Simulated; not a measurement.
An input meant for (MgO)3 ring (Mg₃O₃) (charge 0, triplet).

```yaml
crystal:
  periodic: [true, true, true]
  atoms:
    - {symbol: Mg, position_ang: [1.443772, 0.286979, -0.861553]}
    - {symbol: O, position_ang: [0.005486, 1.230215, -1.505648]}
    - {symbol: Mg, position_ang: [-1.439248, 0.791126, -0.460102]}
    - {symbol: O, position_ang: [-1.645972, -0.327585, 0.981767]}
    - {symbol: Mg, position_ang: [-0.004548, -1.078242, 1.321562]}
    - {symbol: O, position_ang: [1.640500, -0.902492, 0.523974]}
basis:
  gaussian: {orbitals: cc-pVTZ-DK}
magnetization: {spin_polarized: true, initial_magnetization: 2}
hamiltonian: {xc: {name: B3LYP5}}
output: {forces: true}
```

```sh
$ dft run in.yaml --threads 4 --pin off --events-out ev --progress --plain --max-ram 3916MiB
```

Output, abridged:

```
Error: YAML parse error: error: line 2 column 3: crystal: missing field `lattice` (a structure is typed as `lattice` and `atoms`, a molecule's as `atoms` in Å alone, or read from a run's directory, `checkpoint`)
 --> <input>:2:3
1 | crystal:
2 |   periodic: [true, true, true]
3 |   atoms:
4 |     - {symbol: Mg, position_ang: [1.443772, 0.286979, -0.861553]}
```

(1) Something in this input is off. What?

## Answers

(1) The species is marked periodic without a cell. The input was rejected before any iteration.

Run time: the run behind this (6 atoms in its input) lasted 0.05 s of wall time on 4 threads of Arm Neoverse V2. The host was shared, so the time is rough. The program was a development build.
